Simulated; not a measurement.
A geometry optimisation was started from the structure below. Ga2O3, start arrangement: zigzag chain, atoms in the order O-O-Ga-O-Ga.

```xyz
5

O     -0.3509     0.0000    -3.0529
O      0.5264     0.0000    -1.5265
Ga    -0.3509     0.0000     0.0000
O      0.5264     0.0000     1.5265
Ga    -0.3509     0.0000     3.0529
```
Charge 0, spin multiplicity 1.

Task: Describe the outcome of relaxing it with PBE-D3(BJ)/def2-TZVP, restricted.

Result: After 20 energy evaluations the energy has fallen by 48.2 kcal/mol and the atoms rearrange to a network that is a bent chain O–O–Ga–O–Ga. Against the start: Newly counted as bonds: O1–O2 (1.76 → 1.29 Å). The end point (Cs): very flat minimum (lowest mode 19 cm⁻¹; its symmetry is not resolved).

Final geometry:
Bond lengths (Å): O1–O2 1.295, O2–Ga3 1.930, Ga3–O4 1.804, O4–Ga5 1.825; angles (°): O1–O2–Ga3 136.9, O2–Ga3–O4 116.2, Ga3–O4–Ga5 152.1.

Another start of this set ends 42.9 kcal/mol lower at this level (a bent chain O–Ga–O–Ga–O; C2v). The multiplicity was held at 1; other spin states were not compared, and one may lie lower. Bonds are judged by distance (1.2 times the sum of covalent radii, 1.32 for bridging hydrogen, 1.5 where pieces are held stiffly; atoms across a flat four-ring of two O, N, S or halogen bridges, and doubly bridged s-block atoms, are not joined).
